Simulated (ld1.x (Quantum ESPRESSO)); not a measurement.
# astatine (At) TM: all-electron and pseudo phase curves

```json
{"Element": "astatine (At)", "Generator": "ld1.x (Quantum ESPRESSO) 7.5", "Type": "norm-conserving Troullier–Martins (Kleinman–Bylander form)", "Functional": "PBE", "Relativity": "scalar-relativistic", "Frozen core": "[Xe] 4f14 5d10", "Valence charge": "7", "Reference configuration": "6s2 6p3 (charge +2)", "Partial waves": "6s (bound): rc 1.65 bohr; 6p (bound): rc 1.70 bohr", "Local potential": "the p channel", "Core correction": "a·sin(br)/r model core inside 1.20 bohr"}
```

The phase is arctan(r·u′/u) with u = r·R(r), unwrapped; energies in Ry, scanned from -5 to 5 Ry. A pole is an energy at which the radial function vanishes at the test radius. The pseudo phase is shifted by a multiple of π to meet the all-electron one at the reference energy, and phase errors are pseudo minus all-electron; the curves can meet again beyond the range given. Levels narrower than the energy grid can be missing from the lists of poles.

| channel | radius (bohr) | reference energy (Ry) | poles, all-electron | poles, pseudo | unbroken range about the reference energy with phases within 0.05 rad | phase error 1 Ry above the reference energy (rad) |
| --- | --- | --- | --- | --- | --- | --- |
| s | 1.85 | -2.74 | 2.22 | 2.49 | the whole range | +0.004 |
| p | 1.85 | -1.70 | none | 2.00 | below -0.8 | -0.064 |

Note: ghost state, extra bound levels that the all-electron valence spectrum of the same l lacks: s at -117.9 eV. A true bound ghost makes a file unfit for plane-wave use.

Phases in the p channel:

| E (Ry) | all-electron | pseudo |
| --- | --- | --- |
| -5.00 | 1.248 | 1.226 |
| -4.48 | 1.213 | 1.193 |
| -3.96 | 1.169 | 1.151 |
| -3.44 | 1.111 | 1.095 |
| -2.92 | 1.028 | 1.016 |
| -2.40 | 0.905 | 0.899 |
| -1.88 | 0.710 | 0.709 |
| -1.36 | 0.385 | 0.380 |
| -0.84 | -0.097 | -0.143 |
| -0.32 | -0.584 | -0.689 |
| 0.20 | -0.916 | -1.050 |
| 0.72 | -1.116 | -1.266 |
| 1.24 | -1.241 | -1.410 |
| 1.76 | -1.325 | -1.522 |
| 2.28 | -1.385 | -1.629 |
| 2.80 | -1.431 | -1.758 |
| 3.32 | -1.466 | -1.968 |
| 3.84 | -1.496 | -2.459 |
| 4.36 | -1.520 | -3.483 |
| 4.88 | -1.541 | -4.085 |

Cost: the run behind this took 1.8 s on one thread (processor not recorded).
